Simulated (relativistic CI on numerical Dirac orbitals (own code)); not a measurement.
Computed by Dirac-Coulomb-Breit CI, separate exchange-only KLI orbitals for each configuration, model QED (radiative potential, 1s self-energy scaled to tabulated hydrogen-like ionisation energies up to Z = 110 and extrapolated), unscaled Slater integrals (own radial code, finite nucleus).

The strongest absorption lines from the ground level of an ion, among the configurations computed and to levels below about 624 eV (vacuum wavelength in Å, gf): 20.134 (0.01), 20.219 (0.0091), 20.596 (0.01), 20.828 (9.9), 21.732 (6.2), 21.997 (0.027), 22.452 (0.034), 22.594 (0.88).

Q: Which ion is it?
A. Og60+
B. Og64+
C. Nh57+
D. Og62+

A: D. Og62+ has 56 electrons and the ground level 4s²4p⁶4d¹⁰4f¹⁰ ⁵I8; the strongest line goes to 4s²4p⁶4d⁹4f¹¹ ⁵H°7. The pattern of lines fixes the number of electrons, and along that sequence the line energies rise steadily with the charge (about as its square where n changes within one kind of shell, about linearly where n is kept but much faster in heavy ions where fine structure, which grows about as Z⁴, sets the gap, and irregularly where shells cross), which fixes Z. Configurations outside the model, such as inner-shell arrays, can give stronger lines. At this charge energies of transitions that change n are usually good to better than 1 %, and those within a shell (Δn = 0) to a few per cent.

LS names give the leading component of a level, which can be under half, so a name can repeat, a term be missing and a line seem to break the LS rules.

Timing: the run behind this took 1.2 s of wall time on one thread (processor not recorded).
